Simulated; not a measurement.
A set of 12 reactions (hydrogenolysis), with CCSD(T)/CBS values in kJ/mol:

```
                                                     reaction      ΔE
                `C/C=[CH]\[GaH2]` + H₂ → `C=[CH][GaH2]` + CH₄   -56.9
                                `CBCCCl` + H₂ → `BC` + `CCCl`   -13.2
              `C[O][InH][CH2]F` + H₂ → `F[CH2][InH2]` + CH₃OH    22.5
                                `CBCCCl` + H₂ → `CCl` + `CBC`   -55.7
`[SiH3][SiH2]B1C[SiH2]1` + H₂ → `B1C[SiH2]1` + `[SiH3][SiH3]`    -9.4
                      `N[SiH2]B(N)O` + H₂ → `NBO` + `N[SiH3]`   -42.4
                        `CC(N)=C(O)O` + H₂ → `CC=C(O)O` + NH₃   -82.5
    `[SiH3][SiH2]B1C[SiH2]1` + H₂ → `[SiH3]B1C[SiH2]1` + SiH₄   -11.5
                    `C=C(F)[SiH2]S` + H₂ → `C=C[SiH2]S` + H–F  -105.4
     `C#[C][In]([CH3])[CH3]` + H₂ → `[CH3][InH][CH3]` + `C#C`    25.6
                  `C/C(F)=C/C(F)F` + H₂ → `C/C(F)=C/CF` + H–F   -67.6
      `[CH3][SnH]([CH3])[Cl]` + H₂ → `[CH3][SnH2][CH3]` + HCl    92.2
```

Gas-phase electronic energies from the program, PBE0-D4/def2-TZVP geometries. CCSD(T)/CBS is the MP2 limit (def2-TZVPP, def2-QZVPP) plus CCSD(T) − MP2 in def2-TZVPP, frozen cores. This one scheme is used for every species. Double bonds are as drawn, so ΔE can hold a change between cis and trans. DFT in def2-TZVPP. B3LYP here is the variant with VWN-RPA as its local correlation; programs differ in this. HSE06 is defined as in plane-wave codes. def2 core potentials past Kr. For Ga, In, Sn outer-core shells are correlated without core-valence functions, which leaves a few kJ/mol of doubt a bond. Scalar relativity is left out up to krypton. Each species was taken in one conformer, which may not be the lowest.

Question: Give the mean, mean absolute and largest difference (level minus CCSD(T)/CBS, kJ/mol) for: LDA (SPW92), revPBE-D4, B3LYP-D4, r2SCANh-D4, BHLYP-D4, ωB97M-V, revPBE, PBE0, r2SCANh, HSE06, MP2/def2-SVP, CCSD/def2-TZVPP, SCS-MP2/def2-QZVPP, CCSD/CBS(def2). (Estimate.)

Answer: the program gave:
| level | mean | mean absolute | largest |
| --- | --- | --- | --- |
| LDA (SPW92) | 7.0 | 14.0 | 25.7 |
| revPBE-D4 | 10.2 | 11.0 | 22.2 |
| B3LYP-D4 | 0.7 | 4.7 | 16.8 |
| r2SCANh-D4 | 3.0 | 5.2 | 16.9 |
| BHLYP-D4 | -5.0 | 7.6 | -13.6 |
| ωB97M-V | -1.1 | 5.8 | 14.0 |
| revPBE | -1.2 | 7.7 | 19.2 |
| PBE0 | -3.7 | 6.9 | -19.5 |
| r2SCANh | 1.3 | 4.9 | 16.5 |
| HSE06 | -3.5 | 6.8 | -19.3 |
| MP2/def2-SVP | 1.3 | 7.0 | 20.8 |
| CCSD/def2-TZVPP | -6.6 | 7.0 | -13.7 |
| SCS-MP2/def2-QZVPP | -2.0 | 3.0 | -8.2 |
| CCSD/CBS(def2) | -5.0 | 5.0 | -7.4 |

The largest T1 diagnostic in the set is 0.016, for `C[O][InH][CH2]F` (customary mark 0.02).

CCSD(T)/CBS is a level of theory with its own doubt, and the functionals carry their triple-zeta basis error, so these figures describe this set and don't rank the functionals.

Wall-clock times of runs on species here (2 to 14 atoms): revPBE-D4/def2-TZVPP single point (34 runs), 0.1 to 4.1 s each; BHLYP-D4/def2-TZVPP single point (34 runs), 0.1 to 7.5 s each; B3LYP-D4/def2-TZVPP single point (34 runs), 0.1 to 11 s each; wB97M-V/def2-TZVPP single point (34 runs), 0.15 to 24 s each; PBE0-D4/def2-TZVP relaxation (34 runs), 0.15 s to 2.4 min each; PBE0-D4/def2-TZVP vibrational analysis (34 runs), 0.15 s to 4.5 min each. They ran on 2 to 4 threads of various AMD EPYC, Arm Neoverse and Intel Xeon processors (where recorded). Some hosts were shared, so the times are rough. The program was a development build.
